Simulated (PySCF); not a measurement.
Electric field gradients of B(SeMe2)H3, C2H9BSe

Geometry (Å), atoms numbered from 1 in this order:
```xyz
13

B     0.551    0.799   -1.571
Se    0.465    0.686    0.517
C     0.962   -1.180    0.799
C    -1.455    0.466    0.790
H     0.488   -1.783    0.028
H     0.652   -1.502    1.791
H     2.043   -1.250    0.705
H    -1.836   -0.214    0.031
H    -1.646    0.082    1.790
H    -1.918    1.443    0.671
H     1.711    0.721   -1.809
H     0.082    1.861   -1.816
H    -0.099   -0.130   -1.925
```

Method: field gradients with picture change at PBE0/pcJ-1 (dyall-v2z on Se), 2c X2C, spin–orbit coupling included (SNSO), gas phase, Gaussian nuclear model, structure from GFN2-xTB; PySCF integrals, density fitting. The geometry comes from tight binding, so the shape of the complex may be an artefact.

Quadrupole moments (barn): 11B 0.04059.

Question: Give Vzz, the asymmetry η and eQq/h.

Answer: 
```csv
nucleus,atoms,Vzz (au),η,eQq/h (MHz)
11B,B1,0.302,0.01,2.88
```

Question: What do the heavy atoms' gradients become without picture change, and without relativity?

Answer: 
```csv
atoms,with picture change,without,non-relativistic
Se2,-4.981,-5.143,-4.728
```

Vzz in au. Without picture change the untransformed operator acts on decoupled orbitals, whose amplitude near the nucleus is too large.

Cost: of two timed runs behind this (PBE0/pcJ-1 Se:dyall-v2z NMR shielding; inputs of 13 atoms), the shorter took 51 s of wall time and the longer 2.9 min, on one thread of Intel Xeon Platinum 8488C. The hosts were shared with other jobs, which can slow a run.
